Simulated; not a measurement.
The numbers below are computed, except where a source is named.
All-electron atom: Fr57+ in [Ar] 3d9.75 4s2 4p0.25 (fractional occupations, a model configuration).

Level of theory: Dirac Kohn-Sham, PBEsol, spin-unpolarised, spherical densities, finite nucleus; open shells fill j = l - 1/2 first; Fermi nuclear charge, rms radius 5.6951 fm (a radial shooting solver on a logarithmic mesh with Libxc functionals).

Energy parts (eV):
| part | energy |
|---|---|
| total | -589036.94 |
| kinetic | 713047.19 |
| electron-nucleus | -1391972.07 |
| Hartree | 97935.03 |
| exchange-correlation | -8047.10 |

Orbitals (lengths in bohr, moments of r in powers of bohr; <r^-3> diverges for s and p1/2; r(max) is where P^2 peaks):
orbital	occ.	eigenvalue (eV)	r(max)	<1/r>	<r^-3>	<r^4>
1s1/2	2	-104469.0	0.008957	111.2	-	2.628e-07
2s1/2	2	-21809.16	0.05273	27.88	-	0.00003627
2p1/2	2	-21147.56	0.03811	27.84	-	0.00002100
2p3/2	4	-18225.54	0.04638	21.42	29030	0.00003635
3s1/2	2	-7708.022	0.1471	10.41	-	0.001194
3p1/2	2	-7415.433	0.1364	10.33	-	0.001010
3p3/2	4	-6720.493	0.1523	8.640	7415	0.001470
3d3/2	4	-6260.385	0.1172	8.519	1317	0.0009147
3d5/2	5.75	-6112.666	0.1214	8.160	1047	0.001020
4s1/2	2	-3815.455	0.3079	5.102	-	0.01609
4p1/2	0.25	-3687.352	0.3016	5.033	-	0.01545
4p3/2	0	-3444.183	0.3259	4.439	2689	0.02026
4d3/2	0	-3250.183	0.3066	4.332	479.1	0.01770
4d5/2	0	-3197.795	0.3131	4.204	376.3	0.01901
5s1/2	0	-2276.136	0.5364	3.025	-	0.1173

The highest occupied level is 4p1/2 at -3687.4 eV. The electron density at the nucleus is 4.09e+06 e/bohr^3. Summed over all electrons, <r^2> = 0.7393 bohr^2, which gives a Langevin (diamagnetic) susceptibility term of -0.586 x 10^-6 cm^3/mol. The density falls to 0.001 e/bohr^3 at r = 0.76 bohr.

Run on one thread of a shared host, so times are rough (Intel(R) Xeon(R) Platinum 8488C): 0.09 s of CPU time, 0.1 s wall, 14 iterations on 2189 mesh points.
